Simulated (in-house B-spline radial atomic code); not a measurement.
Response and correlation along the 10-electron series, closed shell [He] 2s2 2p6; the second-order energy is extrapolated in partial waves. Computed with an all-electron radial atomic-structure program (B-spline basis): relativistic RPA and second-order many-body perturbation theory on Dirac-Hartree-Fock.

```json
{"ion": "Bk87+", "Z": "97", "dipole polarisability (bohr³)": "1.2429e-05", "quadrupole polarisability (bohr⁵)": "5.3508e-08", "ratio of RPA to uncoupled dipole": "1.0035", "second order correlation energy (Eh)": "-0.49827", "C6 of two such ions (Eh bohr⁶)": "8.2343e-08"}
{"ion": "Cf88+", "Z": "98", "dipole polarisability (bohr³)": "?", "quadrupole polarisability (bohr⁵)": "?", "ratio of RPA to uncoupled dipole": "?", "second order correlation energy (Eh)": "?", "C6 of two such ions (Eh bohr⁶)": "?"}
{"ion": "Es89+", "Z": "99", "dipole polarisability (bohr³)": "?", "quadrupole polarisability (bohr⁵)": "?", "ratio of RPA to uncoupled dipole": "?", "second order correlation energy (Eh)": "?", "C6 of two such ions (Eh bohr⁶)": "?"}
{"ion": "Fm90+", "Z": "100", "dipole polarisability (bohr³)": "1.0739e-05", "quadrupole polarisability (bohr⁵)": "4.25e-08", "ratio of RPA to uncoupled dipole": "1.0035", "second order correlation energy (Eh)": "-0.50808", "C6 of two such ions (Eh bohr⁶)": "6.5632e-08"}
{"ion": "Md91+", "Z": "101", "dipole polarisability (bohr³)": "1.0237e-05", "quadrupole polarisability (bohr⁵)": "3.9406e-08", "ratio of RPA to uncoupled dipole": "1.0035", "second order correlation energy (Eh)": "-0.51157", "C6 of two such ions (Eh bohr⁶)": "6.0925e-08"}
{"ion": "No92+", "Z": "102", "dipole polarisability (bohr³)": "9.7636e-06", "quadrupole polarisability (bohr⁵)": "3.6559e-08", "ratio of RPA to uncoupled dipole": "1.0036", "second order correlation energy (Eh)": "-0.51522", "C6 of two such ions (Eh bohr⁶)": "5.6589e-08"}
```

Fill in the row of Cf88+.

dipole polarisability (bohr³): 1.1832e-05; quadrupole polarisability (bohr⁵): 4.9524e-08; ratio of RPA to uncoupled dipole: 1.0035; second order correlation energy (Eh): -0.50155; C6 of two such ions (Eh bohr⁶): 7.63e-08.

Fill in the row of Es89+.

dipole polarisability (bohr³): 1.127e-05; quadrupole polarisability (bohr⁵): 4.5863e-08; ratio of RPA to uncoupled dipole: 1.0035; second order correlation energy (Eh): -0.50476; C6 of two such ions (Eh bohr⁶): 7.0743e-08.

How fast does the dipole polarisability fall along the series?

From 1.243e-05 to 9.764e-06 bohr³; a fit of its logarithm against log Z from Z = 97 to 102 has slope -4.80.

Run times: 6 timed runs behind this took 0.4 to 1.5 s of wall time each (median 0.6 s), on one thread (processor not recorded).
